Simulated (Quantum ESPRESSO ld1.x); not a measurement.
All-electron atom: Th3+ in [Xe] 4f14 5d10 5f1 6p6 7s2 (not the ground configuration). All-electron calculation, Dirac Kohn-Sham, relativistic LDA (MacDonald-Vosko exchange, VWN5 correlation), spin-unpolarised, spherical densities, point nucleus; open shells fill j = l - 1/2 first. Program: ld1.x of Quantum ESPRESSO 7.5.

Spin-orbit splittings of the eigenvalues, e(l+1/2) - e(l-1/2), with zeta = 2 splitting/(2l+1) and mean radii in bohr:

shell  occ.  splitting (eV)  zeta (eV)  <r> j=l-1/2  <r> j=l+1/2
2p        6            3382       2255      0.04768      0.05759
3p        6           775.7      517.1       0.1435       0.1614
3d       10           160.1      64.06       0.1393       0.1446
4p        6           200.3      133.6       0.3313       0.3673
4d       10           37.26      14.90       0.3649       0.3758
4f       14           9.543      2.727       0.3677       0.3732
5p        6           46.30      30.86       0.7296       0.8087
5d       10           6.860      2.744       0.9123       0.9403
5f        1          0.7674     0.2192        1.417        1.442
6p        6           8.702      5.801        1.663        1.850
6d        0          0.9415     0.3766        2.404        2.474

Timing: the run behind this took 0.86 s on one thread (processor not recorded).
